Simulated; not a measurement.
Series: cubic cages (RGeO1.5)8. All species are isolated molecules in the gas phase. Each species was relaxed from one start; no search for lower structures was made at this level. Multiplicities of some members were assumed.

The numbers are results of PBE-D3(BJ)/def2-SVP run with an electronic-structure code, not measurements. All candidates: neutral, multiplicity 1.

The LUMO is -2.94 eV and the HOMO comes out as -8.02 eV. The HOMO–LUMO gap comes out as 5.08 eV.

### Question
Name which member has these values.
(A) (ClGeO1.5)8 cube
(B) (C2H5GeO1.5)8 cube
(C) (CF3GeO1.5)8 cube
(D) (CH3GeO1.5)8 cube

### Answer
C, (CF3GeO1.5)8 cube. The others give (ClGeO1.5)8 cube: -3.93 eV, -8.07 eV, 4.13 eV; (CH3GeO1.5)8 cube: -1.08 eV, -6.36 eV, 5.28 eV; (C2H5GeO1.5)8 cube: -1.22 eV, -6.23 eV, 5.01 eV
